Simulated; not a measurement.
C2H3ClSi, SMILES `C=C[Si]Cl` (lower singlet; C–C–Si–Cl torsion 179°) (charge 0, multiplicity 1). This singlet lies 1.59 eV below the relaxed triplet at the level B3LYP/cc-pVTZ // PBE0-D3(BJ)/def2-TZVP.

Z-matrix (Å, degrees):
```
C
C 1 1.3377
H 2 1.0872 1 123.31
H 1 1.0879 2 119.69 3 -0.19
H 2 1.0896 3 115.73 1 180.00
Si 1 1.8678 4 125.21 2 -179.79
Cl 6 2.0921 1 99.51 4 0.44
```
Charge 0, spin multiplicity 1.

Frozen-core energies in 6-31g from the program at a geometry from PBE0-D3(BJ)/def2-TZVP; the HF reference has <S^2> = 0.00 and the T1 diagnostic is 0.014.

| level | energy (Ha) | difference from CCSDT(Q) (mHa) |
|---|---|---|
| HF | -825.78784 | 302.53 |
| MP2 | -826.04383 | 46.53 |
| CCSD | -826.07976 | 10.60 |
| CCSD(T) | -826.08903 | 1.33 |
| CCSDT | -826.08976 | 0.60 |
| CCSDT(Q) | -826.09036 | 0.00 |
